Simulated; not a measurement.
## Nudged elastic band run: CH$_{5}$BSi$_{2}$

input.yaml

```yaml
crystal:
  periodic: [false, false, false]
  atoms:
    - { symbol: B, position_ang: [0.490237, 2.60636, -0.312131] }
    - { symbol: Si, position_ang: [-0.33882, 1.104594, 0.064175] }
    - { symbol: C, position_ang: [0.484718, -0.507386, 0.128273] }
    - { symbol: Si, position_ang: [-0.259387, -2.016465, 0.11695] }
    - { symbol: H, position_ang: [1.027035, 3.639037, -0.316904] }
    - { symbol: H, position_ang: [-1.769062, 1.065933, -0.129756] }
    - { symbol: H, position_ang: [1.573091, -0.479387, 0.195694] }
    - { symbol: H, position_ang: [0.481955, -3.248424, 0.206466] }
    - { symbol: H, position_ang: [-1.689758, -2.164252, 0.047232] }
basis:
  gaussian: { orbitals: STO-3G }
hamiltonian:
  xc: pbe0
neb:
  order_check: false
  images: 5
  f_tol: 0.03
  max_iterations: 60
  final_atoms:
    - { symbol: B, position_ang: [-0.44744402, 2.10897712, -0.76229254] }
    - { symbol: Si, position_ang: [0.39176561, 1.19606758, 0.47071324] }
    - { symbol: C, position_ang: [0.4373162, -0.60521081, 0.65638021] }
    - { symbol: Si, position_ang: [-0.28918171, -1.78622549, -0.29709506] }
    - { symbol: H, position_ang: [-0.98818151, 2.73877733, -1.57581448] }
    - { symbol: H, position_ang: [1.11809264, 1.94899868, 1.46491806] }
    - { symbol: H, position_ang: [1.02371187, -0.94774604, 1.510967] }
    - { symbol: H, position_ang: [-0.15867806, -3.19310091, -0.01740073] }
    - { symbol: H, position_ang: [-1.08739201, -1.46052746, -1.45037668] }
  initial_path:
    images:
      - { positions_ang: [[0.490237, 2.60636, -0.312131], [-0.33882, 1.104594, 0.064175], [0.484718, -0.507386, 0.128273], [-0.259387, -2.016465, 0.11695], [1.027035, 3.639037, -0.316904], [-1.769062, 1.065933, -0.129756], [1.573091, -0.479387, 0.195694], [0.481955, -3.248424, 0.206466], [-1.689758, -2.164252, 0.047232]] }
      - { positions_ang: [[0.39765852, 2.5545021, -0.49777232], [-0.29839385, 1.14648036, 0.18120016], [0.46195343, -0.50878152, 0.28019358], [-0.22771334, -2.00071915, 0.00384921], [0.94019631, 3.53971392, -0.66415677], [-1.62571355, 1.17262997, 0.36843372], [1.45180554, -0.52876085, 0.56901084], [0.43055239, -3.27407059, 0.14073637], [-1.53033645, -2.10098424, -0.38149579]] }
      - { positions_ang: [[0.30508004, 2.5026442, -0.68341364], [-0.2579677, 1.18836672, 0.29822533], [0.43918886, -0.51017704, 0.43211416], [-0.19603967, -1.9849733, -0.10925158], [0.85335762, 3.44039083, -1.01140954], [-1.48236509, 1.27932694, 0.86662345], [1.33052007, -0.5781347, 0.94232767], [0.37914977, -3.29971717, 0.07500674], [-1.37091489, -2.03771648, -0.81022359]] }
      - { positions_ang: [[0.21250155, 2.45078631, -0.86905495], [-0.21754156, 1.23025307, 0.41525049], [0.41642429, -0.51157256, 0.58403473], [-0.16436601, -1.96922745, -0.22235237], [0.76651893, 3.34106775, -1.35866231], [-1.33901664, 1.38602391, 1.36481317], [1.20923461, -0.62750855, 1.31564451], [0.32774716, -3.32536376, 0.0092771], [-1.21149334, -1.97444873, -1.23895138]] }
      - { positions_ang: [[-0.00748031, 2.33684991, -0.83346748], [-0.01443917, 1.21885791, 0.43373807], [0.42338826, -0.54278531, 0.60814989], [-0.20597125, -1.90822679, -0.2472666], [0.18161878, 3.14030428, -1.43104637], [-0.51998021, 1.57368217, 1.39818147], [1.1473937, -0.73425438, 1.38075201], [0.16560542, -3.28127614, 0.00038449], [-1.17012623, -1.80314164, -1.30942648]] }
      - { positions_ang: [[-0.22746216, 2.22291352, -0.79788001], [0.18866322, 1.20746274, 0.45222565], [0.43035223, -0.57399806, 0.63226505], [-0.24757648, -1.84722614, -0.27218083], [-0.40328136, 2.9395408, -1.50343043], [0.29905621, 1.76134043, 1.43154976], [1.08555279, -0.84100021, 1.4458595], [0.00346368, -3.23718853, -0.00850812], [-1.12875912, -1.63183455, -1.37990158]] }
      - { positions_ang: [[-0.44744402, 2.10897712, -0.76229254], [0.39176561, 1.19606758, 0.47071324], [0.4373162, -0.60521081, 0.65638021], [-0.28918171, -1.78622549, -0.29709506], [-0.98818151, 2.73877733, -1.57581448], [1.11809264, 1.94899868, 1.46491806], [1.02371187, -0.94774604, 1.510967], [-0.15867806, -3.19310091, -0.01740073], [-1.08739201, -1.46052746, -1.45037668]] }
```

Command:

```bash
$ dft run input.yaml --threads 1 --pin off --max-ram 2048MiB --backend cpu --events-out ev --progress --plain --runs-dir out
```

Output, in part (warnings, iteration lines, the closing report on the highest movable image, with atoms numbered from 0):

```
NEB end point (image 0): max|allowed force component| = 8.381e-3 eV/Å (the criterion of neb.relax_end_points is 1.000e-2)
NEB end point (image 6): max|allowed force component| = 1.259e-3 eV/Å (the criterion of neb.relax_end_points is 1.000e-2)
NEB iter   1: max|band force component| = 1.383e1 eV/Å  barrier→ = 2.6903 eV  barrier← = 2.6551 eV  Δτ_max = 0.1873 Å  (166 SCF iters)
NEB iter   2: max|band force component| = 4.116e0 eV/Å  barrier→ = 0.5021 eV  barrier← = 0.4668 eV  Δτ_max = 0.1466 Å  (143 SCF iters)
NEB iter   3: max|band force component| = 1.566e0 eV/Å  barrier→ = 0.2481 eV  barrier← = 0.2129 eV  Δτ_max = 0.1913 Å  (144 SCF iters)
NEB iter   4: max|band force component| = 6.133e-1 eV/Å  barrier→ = 0.2664 eV  barrier← = 0.2312 eV  Δτ_max = 0.1252 Å  (134 SCF iters)
NEB iter   5: max|band force component| = 1.154e-1 eV/Å  barrier→ = 0.2206 eV  barrier← = 0.1854 eV  CI = image 3  Δτ_max = 0.0486 Å  (134 SCF iters)
NEB iter   6: max|band force component| = 9.386e-2 eV/Å  barrier→ = 0.2201 eV  barrier← = 0.1849 eV  CI = image 3  Δτ_max = 0.0483 Å  (134 SCF iters)
NEB iter   7: max|band force component| = 7.005e-2 eV/Å  barrier→ = 0.2197 eV  barrier← = 0.1844 eV  CI = image 3  Δτ_max = 0.0337 Å  (127 SCF iters)
NEB iter   8: max|band force component| = 2.387e-2 eV/Å  barrier→ = 0.2196 eV  barrier← = 0.1844 eV  CI = image 3  Δτ_max = 0.0000 Å  (253 SCF iters)
Total energy: -17331.15764695 eV, -636.9082960447 hartree
Atom 0 at     0.212081     2.245682    -0.782047 Å, force    -0.000019    -0.003195     0.007890 eV/Å
Atom 1 at    -0.169714     1.198239     0.572609 Å, force    -0.010272     0.004347    -0.008045 eV/Å
Atom 2 at     0.445074    -0.535545     0.658156 Å, force    -0.000514    -0.002198    -0.001725 eV/Å
Atom 3 at    -0.135181    -1.829148    -0.236461 Å, force     0.000382     0.000936     0.000655 eV/Å
Atom 4 at     0.659564     3.072606    -1.470718 Å, force     0.000106    -0.001288     0.000959 eV/Å
Atom 5 at    -1.452169     1.434146     1.203253 Å, force     0.009174    -0.001270    -0.001987 eV/Å
Atom 6 at     1.262929    -0.728217     1.355665 Å, force     0.000403     0.000467     0.000157 eV/Å
Atom 7 at     0.385083    -3.169123    -0.112380 Å, force    -0.001138     0.002842    -0.000270 eV/Å
Atom 8 at    -1.207658    -1.688630    -1.188078 Å, force     0.001878    -0.000641     0.002366 eV/Å
Dipole moment:    -0.011903    -0.249950    -0.004713 e Å
```

The forces met the threshold. A vibrational analysis at the climbing image gives one clearly imaginary mode, 145i cm⁻¹: a first-order saddle point. Limits of this set-up: minimal basis.

Final band (atoms are numbered from 1 in the order of the input):

| image | path coordinate (Å) | energy (eV) | dihedral H6–Si2–C3–H7 (°) |
| --- | --- | --- | --- |
| 0 | 0.00 | 0.000 | 175 |
| 1 | 1.00 | 0.048 | -167 |
| 2 | 2.00 | 0.159 | -139 |
| 3 | 3.00 | 0.220 | -106 |
| 4 | 3.96 | 0.165 | -69 |
| 5 | 4.93 | 0.072 | -31 |
| 6 | 5.89 | 0.035 | 0 |

Time of the run: 24 s on 1 thread of AMD EPYC 9R45 96-Core Processor (Zen 5) (shared host), peak memory 0.12 GiB.
